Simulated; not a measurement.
Ideal-gas functions of CH$_{5}$AlBN (`[NH2][Al]1[BH][CH2]1`) at 400 K and 1 bar, from a frequency run at PBE0-D4/def2-TZVP.

Molar mass 68.85 g/mol, point group C1 (symmetry number 1), electronic degeneracy 1, moments of inertia 26.183, 133.421, 158.959 u Å². Harmonic wavenumbers (cm⁻¹, unscaled): 161, 164, 201, 275, 334, 353, 588, 633, 729, 793, 843, 878, 990, 1236, 1540, 1563, 2716, 2944, 3112, 3606, 3696.

Use S(trans) = R[1.5 ln M + 2.5 ln T − 1.1517]; rotational temperatures θ = 24.2544 K / I; S(rot) = R[ln(√π/σ · √(T³/θAθBθC)) + 1.5]; for each mode x = 1.438777 ν̃/T, S = R[x/(eˣ − 1) − ln(1 − e⁻ˣ)] and H = RT x/(eˣ − 1); 1 cm⁻¹ = 0.0119627 kJ/mol; R = 8.31446 J/(mol·K).

Task: By hand: the entropy, in J/(mol·K).

Result: Translation 167.7. Rotation: θ = 0.9263, 0.1818, 0.1526 K, giving 107.2. Vibration, mode by mode: 12.97, 12.82, 11.19, 8.74, 7.27, 6.87, 3.48, 3.06, 2.33, 1.95, 1.69, 1.53, 1.11, 0.54, 0.21, 0.20, 0.01, 0.00, 0.00, 0.00, 0.00, in all 76.0. Electronic 0.0. Sum 350.9 J/(mol·K).

Task: By hand: H − E and G − E in kJ/mol, counted from the electronic energy.

Result: Zero-point energy ½ × 27355 × 0.0119627 = 163.6; thermal vibration 17.2; translation, rotation and pV give 4 RT = 13.3. H − E = 194.1 kJ/mol, and G − E = 194.1 − 400 × 350.9/1000 = 53.7 kJ/mol.

Vibration gives 22 % of the entropy. The sum counts one conformer and one mirror image; others add a mixing term.

Wall-clock times of runs on this molecule (9 atoms): PBE0-D4/def2-TZVP relaxation, 30 s; PBE0-D4/def2-TZVP vibrational analysis, 98 s. They ran on 2 threads of Arm Neoverse V2. The hosts were shared, so the times are rough. The program was a development build.
